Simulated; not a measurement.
Reactions of `C=[N][AlH][SiH3]`.

Computed with an electronic-structure code on PBE0-D4/def2-TZVP structures; ΔE is electronic, products minus reactants. CCSD(T)/CBS is the MP2 limit (def2-TZVPP, def2-QZVPP) plus CCSD(T) − MP2 in def2-TZVPP, frozen cores. This one scheme is used for every species. For Br, Ge outer-core shells are correlated without core-valence functions, which leaves a few kJ/mol of doubt a bond. Scalar relativity is left out up to krypton. One conformer a species, not always the lowest.

```json
{"reaction": "`C=[N][AlH][SiH3]` + `[OH][Ge]([OH])([SH])[Cl]` → `[OH][Ge]([OH])([SiH3])[Cl]` + `C=[N][AlH][SH]`", "CCSD(T)/CBS(def2) (kcal/mol)": "?"}
{"reaction": "`C=[N][AlH][SiH3]` + `B[CH2][Zn][CH3]` → `B[CH2][Zn][AlH][SiH3]` + `C=NC`", "CCSD(T)/CBS(def2) (kcal/mol)": "22.9"}
{"reaction": "`C=[N][AlH][SiH3]` + `NC[SiH2]O` → `C=[N][AlH2]` + `NC([SiH3])[SiH2]O`", "CCSD(T)/CBS(def2) (kcal/mol)": "4.7"}
{"reaction": "`C=[N][AlH][SiH3]` + `S[SiH2]Cl` → `[SiH3]S[SiH2]Cl` + `C=[N][AlH2]`", "CCSD(T)/CBS(def2) (kcal/mol)": "-12.9"}
{"reaction": "`C=[N][AlH][SiH3]` + `FC(F)(F)Br` → `C=[N][AlH][SiH2]Br` + `FC(F)F`", "CCSD(T)/CBS(def2) (kcal/mol)": "?"}
{"reaction": "`C=[N][AlH][SiH3]` + `CCC(O)S` → `C=[N][AlH][CH2]C` + `OC([SiH3])S`", "CCSD(T)/CBS(def2) (kcal/mol)": "6.6"}
{"reaction": "`C=[N][AlH][SiH3]` + `NC[SiH](N)F` → `N[SiH](F)C[SiH3]` + `C=[N][AlH][NH2]`", "CCSD(T)/CBS(def2) (kcal/mol)": "-42.3"}
{"reaction": "`C=[N][AlH][SiH3]` + `FBOC[SiH3]` → `[SiH3]C[O][AlH][SiH3]` + `C=NBF`", "CCSD(T)/CBS(def2) (kcal/mol)": "?"}
{"reaction": "`C=[N][AlH][SiH3]` + NH₃ → `[NH2][AlH][SiH3]` + `C=N`", "CCSD(T)/CBS(def2) (kcal/mol)": "-4.2"}
{"reaction": "`C=[N][AlH][SiH3]` + `C=C(O)[SiH3]` → `C=[N][Al]([OH])[SiH3]` + `C=C[SiH3]`", "CCSD(T)/CBS(def2) (kcal/mol)": "-49.8"}
```

(1) Fill in the missing values. (Estimate.)

Largest T1 diagnostic: 0.015, for `C=[N][AlH][SiH3]`.

Answers

(1) Computed: `C=[N][AlH][SiH3]` + `[OH][Ge]([OH])([SH])[Cl]` → `[OH][Ge]([OH])([SiH3])[Cl]` + `C=[N][AlH][SH]`: -19.4 kcal/mol; `C=[N][AlH][SiH3]` + `FC(F)(F)Br` → `C=[N][AlH][SiH2]Br` + `FC(F)F`: -41.5 kcal/mol; `C=[N][AlH][SiH3]` + `FBOC[SiH3]` → `[SiH3]C[O][AlH][SiH3]` + `C=NBF`: +2.6 kcal/mol.

Wall times of runs on species here (4 to 14 atoms): PBE0-D4/def2-TZVPP single point (30 runs), 0.46 to 4.9 s each on 2 to 4 threads, plus one NVIDIA H100 GPU for one of the runs; MP2/def2-QZVPP single point (24 runs), 8 to 43 s each on 2 to 4 threads; PBE0-D4/def2-TZVP relaxation (30 runs), 2.4 s to 3.9 min each on 2 to 4 threads, plus one NVIDIA H100 GPU for one of the runs; PBE0-D4/def2-TZVP vibrational analysis (22 runs), 7.5 s to 3.6 min each on 2 to 4 threads, plus one NVIDIA H100 GPU for one of the runs. They ran on various AMD EPYC, Arm Neoverse and Intel Xeon processors (where recorded). Some hosts and some GPUs were shared with other jobs. The program was a development build.
